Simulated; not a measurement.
The numbers below are computed, except where a source is named.
The ytterbium ion Yb2+, 68 electrons, occupied as [Xe] 4f13 5d1 (not the ground configuration).

Level of theory: scalar-relativistic Kohn-Sham, B86b exchange with PBE correlation, spin-polarised, spherical densities, point nucleus; open shells are filled with parallel spins first (spin-orbit coupling, left out, can overturn this in heavy ions) (a radial shooting solver on a logarithmic mesh with Libxc functionals).

Energy parts (hartree):
total: -14060.0191
kinetic: 15324.7272
electron-nucleus: -34558.5544
Hartree: 5467.0201
exchange-correlation: -293.2120

Orbitals (lengths in bohr, moments of r in powers of bohr; <r^-3> diverges for s and p1/2; r(max) is where P^2 peaks):
1s down: occ. 1; eigenvalue (hartree) -2251.734; r(max) 0.01237; <1/r> 80.67
1s up: occ. 1; eigenvalue (hartree) -2251.734; r(max) 0.01237; <1/r> 80.67
2s up: occ. 1; eigenvalue (hartree) -382.1643; r(max) 0.07057; <1/r> 18.81
2s down: occ. 1; eigenvalue (hartree) -382.1628; r(max) 0.07057; <1/r> 18.81
2p up: occ. 3; eigenvalue (hartree) -336.8694; r(max) 0.05756; <1/r> 17.26; <r^-3> 15980
2p down: occ. 3; eigenvalue (hartree) -336.8683; r(max) 0.05756; <1/r> 17.26; <r^-3> 15980
3s up: occ. 1; eigenvalue (hartree) -86.79721; r(max) 0.1994; <1/r> 6.947
3s down: occ. 1; eigenvalue (hartree) -86.78006; r(max) 0.1994; <1/r> 6.948
3p up: occ. 3; eigenvalue (hartree) -73.14605; r(max) 0.1966; <1/r> 6.465; <r^-3> 3485
3p down: occ. 3; eigenvalue (hartree) -73.12883; r(max) 0.1966; <1/r> 6.466; <r^-3> 3486
3d up: occ. 5; eigenvalue (hartree) -56.53546; r(max) 0.1603; <1/r> 6.122; <r^-3> 457.8
3d down: occ. 5; eigenvalue (hartree) -56.52191; r(max) 0.1603; <1/r> 6.123; <r^-3> 457.9
4s up: occ. 1; eigenvalue (hartree) -17.75147; r(max) 0.4549; <1/r> 2.938
4s down: occ. 1; eigenvalue (hartree) -17.71619; r(max) 0.4549; <1/r> 2.937
4p up: occ. 3; eigenvalue (hartree) -13.26689; r(max) 0.4761; <1/r> 2.681; <r^-3> 792.5
4p down: occ. 3; eigenvalue (hartree) -13.23238; r(max) 0.4761; <1/r> 2.681; <r^-3> 792.1
4d up: occ. 5; eigenvalue (hartree) -7.36621; r(max) 0.4905; <1/r> 2.373; <r^-3> 87.86
4d down: occ. 5; eigenvalue (hartree) -7.33224; r(max) 0.4905; <1/r> 2.372; <r^-3> 87.79
5s up: occ. 1; eigenvalue (hartree) -2.73001; r(max) 1.063; <1/r> 1.113
5s down: occ. 1; eigenvalue (hartree) -2.70152; r(max) 1.063; <1/r> 1.114
5p up: occ. 3; eigenvalue (hartree) -1.68856; r(max) 1.216; <1/r> 0.9248; <r^-3> 100.9
5p down: occ. 3; eigenvalue (hartree) -1.65829; r(max) 1.215; <1/r> 0.9263; <r^-3> 101.3
4f up: occ. 7; eigenvalue (hartree) -0.90409; r(max) 0.4802; <1/r> 1.788; <r^-3> 12.98
4f down: occ. 6; eigenvalue (hartree) -0.87056; r(max) 0.4805; <1/r> 1.786; <r^-3> 12.96
5d up: occ. 1; eigenvalue (hartree) -0.56933; r(max) 1.757; <1/r> 0.5672; <r^-3> 4.421
5d down: occ. 0; eigenvalue (hartree) -0.53522; r(max) 1.751; <1/r> 0.5688; <r^-3> 4.463

The highest occupied level is 5d up at -15.492 eV. Summed over all electrons, <r^2> = 39.07 bohr^2, which gives a Langevin (diamagnetic) susceptibility term of -30.9 x 10^-6 cm^3/mol. Spin moment in Bohr magnetons: 2. The density falls to 0.001 e/bohr^3 at r = 3.58 bohr.

Timing: the run behind this needed 0.3 s (wall time) on one thread of AMD EPYC 7R43. The host was shared, so the time is rough.
